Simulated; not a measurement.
The gradient vanishes at this geometry of [AlH2]+.

```xyz
3

Al     0.0000     0.0000    -0.0001
H      1.5536     0.0000     0.0000
H     -1.5536     0.0000     0.0000
```
Charge +1, spin multiplicity 1.

### Question
Minimum or saddle, according to PBE0-D3(BJ)/def2-TZVP, restricted?

### Answer
Minimum. Modes (cm⁻¹): 554, 554, 2018, 2111. The finite-difference Hessian keeps the D3 coordination weights fixed.
